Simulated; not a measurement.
Values are calculated unless marked as measured or tabulated.
All-electron atom: neutral californium in [Rn] 5f10 7s2 (the NIST ground configuration). Level of theory: scalar-relativistic Kohn-Sham, PBEsol, spin-polarised, spherical densities, point nucleus; open shells are filled with parallel spins first (spin-orbit coupling, left out, can overturn this in heavy ions) (a radial shooting solver on a logarithmic mesh with Libxc functionals).

Unscreened Slater integrals over Kohn-Sham orbitals (cm^-1). They are taken over the spin-up orbitals. Empty in this configuration: 6d.

\begin{tabular}{lr}
integral & value \\ \hline
F0(7s,7s) & 51146 \\
F0(7s,5f) & 65404 \\
G3(7s,5f) & 3398.1 \\
F0(7s,6p) & 63714 \\
G1(7s,6p) & 5967.9 \\
F0(7s,6d) & 52219 \\
G2(7s,6d) & 22638 \\
F0(5f,5f) & 170200 \\
F2(5f,5f) & 83024 \\
F4(5f,5f) & 53800 \\
F6(5f,5f) & 39366 \\
F0(5f,6p) & 135120 \\
F2(5f,6p) & 58994 \\
G2(5f,6p) & 39283 \\
G4(5f,6p) & 28693 \\
F0(5f,6d) & 73879 \\
F2(5f,6d) & 18650 \\
F4(5f,6d) & 9142.4 \\
G1(5f,6d) & 10515 \\
G3(5f,6d) & 7410.5 \\
G5(5f,6d) & 5451.8 \\
F0(6p,6p) & 119840 \\
F2(6p,6p) & 65142 \\
F0(6p,6d) & 71416 \\
F2(6p,6d) & 27221 \\
G1(6p,6d) & 26620 \\
G3(6p,6d) & 16332 \\
F0(6d,6d) & 54547 \\
F2(6d,6d) & 25829 \\
F4(6d,6d) & 16290 \\
\end{tabular}

Derived for the open shells (J is the average intra-shell exchange parameter used in DFT+U). 5f: F4/F2 = 0.648, F6/F2 = 0.474, J = (286 F2 + 195 F4 + 250 F6)/6435 = 6850 cm^-1.

The run behind this took 0.57 s (wall time) on one thread (processor not recorded).
